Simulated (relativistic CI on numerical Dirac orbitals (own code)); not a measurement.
Og65+: q coefficients and field-shift factors

Method of calculation: Dirac-Coulomb-Breit CI, orbitals from a KLI potential per configuration, derivatives by finite differences, unscaled Slater integrals, QED left out (own radial code, finite nucleus).

Configuration list (outside the closed core [Kr] 4d10): 4f7.

With x = (α/α₀)² − 1 an excitation energy changes as ω = ω₀ + qx; K = 2q/ω₀ is the relative enhancement. Terms are leading LS components, so labels can repeat. The field-shift factor is F = δν/δ⟨r²⟩ for the transition from the lowest level.

Lowest level 4f7 4D°_7/2.

```csv
Level,ω₀ (cm⁻¹),q (cm⁻¹),K,F (GHz/fm²)
4f7 6P°_7/2,366182,413700,2.26,246
4f7 4H°_9/2,431055,399400,1.85,247
4f7 4F°_5/2,435547,406700,1.87,250
4f7 2L°_17/2,443150,384300,1.73,245
4f7 2H°_11/2,476826,398100,1.67,253
4f7 2F°_7/2,482066,405700,1.68,256
4f7 2I°_13/2,483160,392700,1.63,252
4f7 2G°_9/2,503540,400200,1.59,256
4f7 4S°_3/2,509931,421500,1.65,266
4f7 4I°_15/2,516536,396000,1.53,258
4f7 4H°_11/2,546376,404000,1.48,264
4f7 4D°_5/2,557574,413400,1.48,268
4f7 2I°_13/2,566024,400300,1.41,264
4f7 2G°_7/2,582795,409200,1.4,269
4f7 4D°_3/2,607309,427200,1.41,280
4f7 2H°_9/2,629902,413600,1.31,277
4f7 4D°_1/2,633120,427100,1.35,283
4f7 2F°_5/2,722634,452700,1.25,306
4f7 8S°_7/2,773247,812400,2.1,489
4f7 6D°_9/2,829837,808100,1.95,494
4f7 6I°_17/2,839322,794900,1.89,492
4f7 6P°_5/2,854347,811300,1.9,498
4f7 6I°_11/2,856282,805600,1.88,497
```

At this charge energies of transitions that change n are usually good to better than 1 %, and those within a shell (Δn = 0) to a few per cent.
